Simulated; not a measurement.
The rutherfordium ion Rf+, 103 electrons, occupied as [Rn] 5f14 6d1 7s2 (the NIST ground configuration).

Method: scalar-relativistic Kohn-Sham, Slater X-alpha with alpha = 1.012, spin-polarised, spherical densities, finite nucleus; open shells are filled with parallel spins first (spin-orbit coupling, left out, can overturn this in heavy ions); Fermi nuclear charge, rms radius 5.95 fm (estimated from 0.836 A^(1/3) + 0.57 fm); computed with a radial shooting solver on a logarithmic mesh with Libxc functionals.

Energy parts (hartree):
part                    energy
total              -38727.0640
kinetic             48425.4852
electron-nucleus  -100449.2290
Hartree             14158.1302
exchange             -861.4503

Orbitals (lengths in bohr, moments of r in powers of bohr; r(max) is where P^2 peaks):
orbital  occ.  eigenvalue (hartree)    r(max)   <1/r>      <r>
1s up       1             -5814.603  0.006344   156.5  0.01122
1s down     1             -5814.603  0.006344   156.5  0.01122
2s up       1             -1146.818   0.03939   37.03  0.04701
2s down     1             -1146.817   0.03939   37.03  0.04701
2p up       3             -904.9848   0.03511   28.44  0.04563
2p down     3             -904.9839   0.03511   28.44  0.04563
3s up       1             -301.9952    0.1126   13.45   0.1217
3s down     1             -301.9952    0.1126   13.45   0.1217
3p up       3             -236.5288    0.1186   11.09   0.1290
3p down     3             -236.5287    0.1186   11.09   0.1290
3d up       5             -190.3329   0.09759   10.12   0.1181
3d down     5             -190.3325   0.09759   10.12   0.1181
4s up       1             -83.09367    0.2492   5.911   0.2601
4s down     1             -83.09310    0.2492   5.911   0.2601
4p up       3             -61.75081    0.2725   4.998   0.2857
4p down     3             -61.75024    0.2725   4.998   0.2857
4d up       5             -44.07994    0.2745   4.503   0.2945
4d down     5             -44.07926    0.2745   4.503   0.2945
4f up       7             -26.68882    0.2328   4.164   0.2820
4f down     7             -26.68830    0.2328   4.164   0.2820
5s up       1             -20.15769    0.5016   2.768   0.5213
5s down     1             -20.15671    0.5016   2.768   0.5213
5p up       3             -13.19172    0.5650   2.325   0.5945
5p down     3             -13.19098    0.5651   2.324   0.5945
5d up       5              -6.97763    0.6254   1.967   0.6797
5d down     5              -6.97654    0.6254   1.967   0.6795
5f up       7              -1.27106    0.7268   1.455   0.9041
5f down     7              -1.26388    0.7264   1.460   0.8996
6s up       1              -3.41552     1.034   1.192    1.124
6s down     1              -3.40102     1.033   1.196    1.120
6p up       3              -1.74717     1.259  0.9146    1.418
6p down     3              -1.71795     1.255  0.9207    1.410
6d up       1              -0.47321     1.777  0.5739    2.212
6d down     0              -0.42910     1.762  0.5722    2.234
7s up       1              -0.54957     2.521  0.4435    2.833
7s down     1              -0.50865     2.543  0.4345    2.889

The highest occupied level is 6d up at -12.877 eV. For comparison, the ionisation energy in NIST's Atomic Spectra Database is 14.35 eV (theoretical). In exact Kohn-Sham theory the highest level is minus the ionisation energy, but local and semilocal functionals leave it too shallow, through self-interaction and a potential that decays too fast; potentials with the right tail come closer. The spin density at the nucleus is -2.06 e/bohr^3 (1s 0.03, 2s -1.19, 3s 0.60, 4s 0.21, 5s 0.95, 6s -41.79, 7s 39.13). The electron density at the nucleus is 1.954e+07 e/bohr^3 (large components only). The density falls to 0.001 e/bohr^3 at r = 4.37 bohr. Summed over all electrons, <r^2> = 65.40 bohr^2, which gives a Langevin (diamagnetic) susceptibility term of -51.8 x 10^-6 cm^3/mol.

The run behind this took 0.3 s on one thread (processor not recorded).
